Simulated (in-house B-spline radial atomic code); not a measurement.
Successive ionisation energies of berkelium; each step leads to the configuration of the next row (after the last: [Kr] 4d2). Dirac energy differences include first-order Breit, QED and recoil terms. NIST's values go from ground level to ground level; the uncertainty of those that are theory runs from under 0.1 % in few-electron ions to several per cent in heavy many-electron ones. Computed with a B-spline radial code for spherical atoms: Dirac-Hartree-Fock, average of the configuration, finite nuclei.

```tsv
ion	configuration	ionisation energy (eV)	tabulated value (eV)	tabulated kind	computed minus tabulated (eV)	highest orbital	largest mean radius (bohr)
Bk42+	[Kr] 4d10 4f9	2035.7	1970	tabulated theory	66	4f7/2	0.31486
Bk43+	[Kr] 4d10 4f8	2111.8	2050	tabulated theory	62	4f7/2	0.31312
Bk44+	[Kr] 4d10 4f7	?	?	tabulated theory	?	?	?
Bk45+	[Kr] 4d10 4f6	2267.0	2240	tabulated theory	27	4f7/2	0.31021
Bk46+	[Kr] 4d10 4f5	2346.2	2320	tabulated theory	26	4f7/2	0.30875
Bk47+	[Kr] 4d10 4f4	?	?	tabulated theory	?	?	?
Bk48+	[Kr] 4d10 4f3	2507.6	2490	tabulated theory	18	4f7/2	0.30585
Bk49+	[Kr] 4d10 4f2	2589.9	2580	tabulated theory	10	4f7/2	0.30441
Bk50+	[Kr] 4d10 4f1	2673.1	2670	tabulated theory	3	4f7/2	0.30296
Bk51+	[Kr] 4d10	3109.6	3080	tabulated theory	30	4d5/2	0.30153
Bk52+	[Kr] 4d9	?	?	tabulated theory	?	?	?
Bk53+	[Kr] 4d8	3265.1	3232	tabulated theory	33	4d5/2	0.29909
Bk54+	[Kr] 4d7	3343.8	3315	tabulated theory	29	4d5/2	0.29789
Bk55+	[Kr] 4d6	3423.1	3393	tabulated theory	30	4d5/2	0.29669
Bk56+	[Kr] 4d5	3503.0	3469	tabulated theory	34	4d5/2	0.2955
Bk57+	[Kr] 4d4	3583.6	3630	tabulated theory	-46	4d5/2	0.29432
Bk58+	[Kr] 4d3	3664.8	3709	tabulated theory	-44	4d5/2	0.29315
```

Q: Fill in the row of Bk44+.

A: ionisation energy (eV): 2188.9; tabulated value (eV): 2140; computed minus tabulated (eV): 49; highest orbital: 4f7/2; largest mean radius (bohr): 0.31166.

Q: Fill in the row of Bk47+.

A: ionisation energy (eV): 2426.4; tabulated value (eV): 2410; computed minus tabulated (eV): 16; highest orbital: 4f7/2; largest mean radius (bohr): 0.3073.

Q: Fill in the row of Bk52+.

A: ionisation energy (eV): 3187.0; tabulated value (eV): 3154; computed minus tabulated (eV): 33; highest orbital: 4d5/2; largest mean radius (bohr): 0.30031.

Where a p, d or f electron is removed, the computed value is a mean over both j, so it misses the tabulated one by a part of the spin-orbit splitting; averaging over terms and missing correlation add to the gap, relatively most at low charge.

Time and hardware: 18 timed runs behind this needed 0.31 to 1.9 s of wall time each (median 0.72 s), on one thread (processor not recorded).
